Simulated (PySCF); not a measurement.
This PySCF input asks for the NMR shieldings of SMILES Cl[Si](Cl)(Br)Br, Br$_{2}$Cl$_{2}$Si; the geometry comes from PBE0-D3(BJ)/def2-SVP.

```python
import basis_set_exchange as bse
import numpy as np
from pyscf import gto, dft
from pyscf.prop import nmr

atoms = """
Si   -0.010440   -0.020775   -0.027721
Br   -0.033912   -0.055674    2.167938
Br    2.061472   -0.037248   -0.754707
Cl   -0.950231    1.661771   -0.698036
Cl   -0.992038   -1.658554   -0.749595
"""
names = dict.fromkeys(["Si", "Br", "Cl"], "pcSseg-1")
basis = {el: gto.basis.parse(bse.get_basis(n, elements=[el], fmt="nwchem")) for el, n in names.items()}
mol = gto.M(atom=atoms, basis=basis, charge=0, verbose=0)
mf = dft.RKS(mol, xc="B3LYP")
mf.grids.level = 2
mf.grids.alignment = dft.numint.BLKSIZE   # the property module wants whole blocks of grid points
mf.conv_tol = 1e-9
mf.kernel()

calc = nmr.RKS(mf)   # GIAO
C = mf.mo_coeff
Co = C[:, mf.mo_occ > 0]
resp = mf.gen_response(singlet=True, hermi=2)
def vind(x):   # induced exchange potential for any number of trial vectors
    d = np.einsum("pi,xij,qj->xpq", C, 2 * x.reshape(-1, C.shape[1], Co.shape[1]), Co, optimize=True)
    return np.einsum("xpq,pi,qj->xij", resp(d - d.transpose(0, 2, 1)), C, Co, optimize=True).ravel()
mo1, _ = nmr.rhf.solve_mo1(calc, with_cphf=vind)
sigma = calc.kernel(mo1)
for i, s in enumerate(sigma):   # ppm
    w = np.linalg.eigvalsh((s + s.T) / 2)
    print("%2d %-2s iso %8.1f  s11 %8.1f  s22 %8.1f  s33 %8.1f" % (i, mol.atom_pure_symbol(i), w.mean(), *w))
```

Q: What does it print?

A: 
```
 0 Si iso    293.3  s11    281.5  s22    292.5  s33    305.9
 1 Br iso   2116.3  s11   1797.6  s22   1818.8  s33   2732.5
 2 Br iso   2114.8  s11   1795.6  s22   1817.5  s33   2731.4
 3 Cl iso    693.1  s11    572.9  s22    579.3  s33    927.1
 4 Cl iso    692.5  s11    572.0  s22    578.4  s33    927.2
```

These numbers come from an equivalent density-fitted implementation of the same equations, which agrees with the script to about 0.01 ppm for H and up to a few tenths of a ppm for heavy atoms, so last digits may differ.

Q: Turn these shieldings into chemical shifts. Chemical shifts δ = σref − σ; TMS for 29Si (σref 337.86); 79Br (σref 2544.71) against HBr; 35Cl (σref 930.46) against HCl, all at this level.

A: Averaging equivalent atoms: Si 0: 44.6; Br 1/2: 429; Cl 3/4: 238 ppm. 

Relativistic effects, spin–orbit coupling among them, are left out; they matter for Br and for the light atoms bonded to it.

Size and cost of the density-fitted run: 154 basis functions, 11 s wall time on 1 thread of an Arm Neoverse V2, shared host; peak memory 1.1 GiB.
